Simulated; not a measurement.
A made-up structure of C2HBCl, doublet:

C1  (1.319, 0.123, 0.328)
C2  (0.136, -0.079, 0.145)
B3  (-1.289, -0.431, 0.055)
Cl4  (0.679, -0.055, 1.968)
H5  (2.357, 0.306, 0.483)
(Å)

It is relaxed with PBE-D4/def2-SVP and then PBE0-D4/def2-TZVP. Atoms count as bonded within 1.22 times the sum of their covalent radii (H–H: 0.88 Å). The end point is not checked to be a true minimum.

**Question.** Does its bonding change? (Judge from chemistry; the calculation decides.)

**Answer.** Computed: Yes. Formed: none; broken: C2–Cl4.

Where it ends: The first stage lowers the energy by 4.12 eV in 13 steps. It ends as C₂HBCl ([B][C][CH][Cl]):
C1  (1.098, 0.063, 0.735)
C2  (-0.040, -0.155, 0.121)
B3  (-1.189, -0.374, -0.564)
Cl4  (1.291, 0.067, 2.449)
H5  (2.043, 0.264, 0.238)
(Å)

Labels in which every atom is bracketed show which atoms are joined, not bond orders.

For scale, one of the runs: PBE0-D4/def2-TZVP relaxation, 136 basis functions, launched by `dft run in.yaml --threads 2 --pin off --events-out ev --progress --plain --max-ram 4352MiB`. Hardware: 2 CPU threads of an Arm Neoverse V1, shared host. Wall time about 34 s.
